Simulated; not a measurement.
A nudged elastic band was laid between two geometries of CH6NOSb (10 atoms, charge 0, multiplicity 1).

Method: RKS B3LYP-D4/def2-SVP.

```
movable images  : 7
climbing image  : yes
spring          : 5.0 eV/Å²
optimiser       : quadratic models (default)
start path      : through a guess of the saddle point
force threshold : 0.05 eV/Å
iteration limit : 60
end points      : relaxed
```

Initial state:

```xyz
10
Properties=species:S:1:pos:R:3
N -1.565 1.142 0.018
Sb 0.424 1.193 -0.582
C 0.789 -0.899 -0.010
O 0.672 -1.665 -1.189
H -1.685 1.262 1.024
H -2.103 1.879 -0.439
H 1.103 1.760 0.919
H 0.021 -1.145 0.747
H 1.789 -0.977 0.463
H 0.638 -2.601 -0.948
```

Final state:

```xyz
10
Properties=species:S:1:pos:R:3
N -1.442 1.551 0.062
Sb 0.555 1.315 -0.449
C 0.804 -0.834 0.020
O 0.294 -1.532 -1.098
H -1.721 0.964 0.849
H -2.036 1.293 -0.728
H 1.101 1.758 1.134
H 0.253 -1.053 0.956
H 1.880 -1.031 0.205
H 0.395 -2.482 -0.948
```

Q: What changes between the two ends?

A: No bond is made or broken. The height of N1 over the plane of its neighbours goes from 0.39 to -0.40 Å.

Q: Give the energies along the band, and the barrier.

A: It converged. The highest image is number 5 of 0 to 8, 1.6 kcal/mol above the first end and 2.0 kcal/mol above the last; the last end lies 0.3 kcal/mol below the first. A vibrational analysis at the climbing image gives one clearly imaginary mode, 433i cm⁻¹: a first-order saddle point.

```csv
image,path coordinate (Å),energy (kcal/mol),height of N1 over the plane of its neighbours (Å)
0,0.00,0.0,0.39
1,0.12,0.0,0.39
2,0.24,0.1,0.38
3,0.37,0.5,0.28
4,0.49,1.3,0.15
5,0.61,1.6,0.01
6,0.91,0.1,-0.31
7,1.22,-0.3,-0.39
8,1.52,-0.3,-0.40
```

Q: What is the geometry of the highest image?

A: 
```xyz
10
Properties=species:S:1:pos:R:3:forces:R:3
N -1.470 1.365 0.054 0.00 -0.01 0.01
Sb 0.470 1.230 -0.533 0.00 0.01 0.01
C 0.811 -0.886 0.000 0.00 0.01 -0.01
O 0.554 -1.638 -1.166 -0.01 -0.03 0.00
H -1.813 1.158 0.984 0.00 0.00 -0.01
H -2.184 1.687 -0.587 0.01 0.00 -0.01
H 1.143 1.728 0.991 0.00 0.01 0.00
H 0.123 -1.124 0.834 -0.01 0.00 0.01
H 1.852 -0.994 0.370 -0.01 0.01 0.00
H 0.597 -2.578 -0.944 0.00 0.01 -0.01
```

Q: What are the harmonic wavenumbers there?

A: 433i, 60, 173, 196, 243, 269, 486, 599, 620, 687, 739, 822, 1079, 1151, 1216, 1317, 1478, 1501, 1857, 2961, 3024, 3584, 3709, 3786 cm⁻¹.

The run took 2.1 min on 2 threads of Intel(R) Xeon(R) 6975P-C (Granite Rapids), on a shared host, peak memory 0.23 GiB.
